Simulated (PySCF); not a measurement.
BeBrI (SMILES [Br][Be][I]), singlet, at a GFN2-xTB geometry (such geometries of metal compounds can be far from the true shape) (core potentials on I), atoms displaced at random by about 0.08 Å a coordinate.

PySCF was given this input:
```python
from pyscf import gto, scf, dft

mol = gto.M(
    atom='''
Be   -0.08049033    0.09868694   -0.56481655
Br    0.02084328   -0.06454140   -2.32764594
I    -0.08589112   -0.05026256    1.58120949
''',
    basis='def2-svp',
    ecp={'I': 'def2-svp'},
    verbose=4,
)

mf = dft.RKS(mol)
mf.xc = 'r2scan'
mf.kernel()
g = mf.nuc_grad_method()
grad = g.kernel()
```

### Question
What does this run give for the number of basis functions, dipole moment, HOMO energy, HOMO-LUMO gap, Mulliken (on the basis functions themselves) charges in atom order?

### Answer

| Item | Result |
|---|---|
| number of basis functions | 67 |
| dipole moment | 0.70 D |
| HOMO energy | -7.15 eV |
| HOMO-LUMO gap | 6.08 eV |
| Mulliken (on the basis functions themselves) charges in atom order | Be1 0.26, Br2 -0.09, I3 -0.17 |
